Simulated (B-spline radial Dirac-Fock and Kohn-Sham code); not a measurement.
# Magnetic form factor of the 4d shell of Md⁶⁰⁺

System: mendelevium as Md⁶⁰⁺, [Kr] 4d5.

These are calculated numbers from a B-spline atomic structure program; the model is Dirac-Fock densities. ⟨j_K⟩ is the integral of the 4d radial density with the spherical Bessel function j_K(4πsr), s = sin θ/λ.

| s (Å⁻¹) | ⟨j0⟩ | ⟨j2⟩ | ⟨j4⟩ |
| --- | --- | --- | --- |
| 0 | 1.0000 | 0.0000 | 0.0000 |
| 0.09 | 0.9950 | 0.0020 | 0.0000 |
| 0.1 | 0.9938 | 0.0025 | 0.0000 |
| 0.12 | 0.9911 | 0.0036 | 0.0000 |
| 0.15 | 0.9861 | 0.0055 | 0.0000 |
| 0.18 | 0.9800 | 0.0080 | 0.0000 |
| 0.21 | 0.9729 | 0.0108 | 0.0000 |
| 0.25 | 0.9618 | 0.0152 | 0.0001 |
| 0.3 | 0.9454 | 0.0216 | 0.0002 |
| 0.35 | 0.9264 | 0.0290 | 0.0003 |
| 0.42 | 0.8955 | 0.0409 | 0.0006 |
| 0.5 | 0.8548 | 0.0564 | 0.0012 |
| 0.6 | 0.7970 | 0.0778 | 0.0025 |
| 0.71 | 0.7263 | 0.1030 | 0.0046 |
| 0.85 | 0.6294 | 0.1357 | 0.0089 |
| 1.01 | 0.5152 | 0.1707 | 0.0161 |
| 1.2 | 0.3838 | 0.2049 | 0.0282 |
| 1.43 | 0.2434 | 0.2301 | 0.0471 |

Radial moments of the shell: ⟨r²⟩ = 0.08429, ⟨r⁴⟩ = 0.01036, ⟨r⁶⟩ = 0.001661 in powers of bohr.
